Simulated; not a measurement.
Reactions of `CC(F)(F)Cl`.

Isolated molecules relaxed with PBE0-D4/def2-TZVP; ΔE leaves out vibrations. CBS: MP2 limit from def2 TZ/QZ plus the TZ coupled-cluster correction, frozen cores. This one scheme is used for every species. Functionals use def2-TZVPP. Scalar relativity is left out up to krypton. Each species was taken in one conformer, which may not be the lowest.

```csv
reaction,CCSD(T)/CBS(def2) (kJ/mol)
`CC(F)(F)Cl` + H–F → `CC(F)(F)F` + HCl,-30
`CC(F)(F)Cl` + H₂ → `CC(F)Cl` + H–F,-68
`CC(F)(F)Cl` + `SS` → `CSS` + `FC(F)Cl`,27
`CC(F)(F)Cl` + H₂O → `OC(F)(F)Cl` + CH₄,?
`CC(F)(F)Cl` + `[SH][Zn][Cl]` → `C[S][Zn][Cl]` + `FC(F)Cl`,56
`CC(F)(F)Cl` + `CCl` → `CC(F)(F)CCl` + HCl,?
```

Question: Fill in the missing values. (Best estimate.)

Answer: Computed: `CC(F)(F)Cl` + H₂O → `OC(F)(F)Cl` + CH₄: +20.7 kJ/mol; `CC(F)(F)Cl` + `CCl` → `CC(F)(F)CCl` + HCl: -34.2 kJ/mol.

Largest T1 diagnostic: 0.014, for `[SH][Zn][Cl]`.

Wall times of runs on species here: PBE0-D4/def2-TZVP vibrational analysis (15 runs), 0.15 to 90 s each. They ran on 2 to 4 threads of various Arm Neoverse and Intel Xeon processors (where recorded). Some shared hosts; development build.
